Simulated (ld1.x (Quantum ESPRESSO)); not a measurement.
Building the PAW potential for actinium (Ac) (LDA (PZ), scalar-relativistic).

actinium (Ac), PAW, made with ld1.x (Quantum ESPRESSO) 7.5 (LDA (PZ), scalar-relativistic). Core [Xe] 4f14, reference 5d10 6s2 6p6 6d1 7s2 7p0. Waves: 6s (bound): rcut 2.35, rcutus 3.20 bohr; 7s (bound): rcut 2.35, rcutus 3.20 bohr; 6p (bound): rcut 2.95, rcutus 3.25 bohr; 7p (bound, empty): rcut 2.95, rcutus 3.25 bohr; 5d (bound): rcut 1.30, rcutus 1.60 bohr; 6d (bound): rcut 1.30, rcutus 1.60 bohr; 5f channel at 0.2 Ry: rcut 2.85, rcutus 3.55 bohr. Local part: all-electron potential smoothed inside 2.70 bohr (lloc = -1). Core correction: a·sin(br)/r model core inside 1.40 bohr. Augmentation charge: PSQ, inside the norm-conserving radii.

Results:

```json
{"Configuration tests": "test run stopped at test 1 of 9 (negative rho)", "Lowest eigenvalue of the overlap operator": "-0.12 (p channel); it is negative, so in a basis up to 400 Ry S is not positive definite and the file is unfit for use", "Density cutoff estimated by the generator": "263 Ry"}
```

The ghost test of this file was not conclusive. Its overlap operator is not positive definite in a basis up to 400 Ry (lowest eigenvalue p -0.12), so the file is unfit for use: the generalised eigenproblem breaks down once the basis is large enough, and its test numbers describe a broken file.

Generation and tests took about 1.9 s on one core of a shared server CPU.
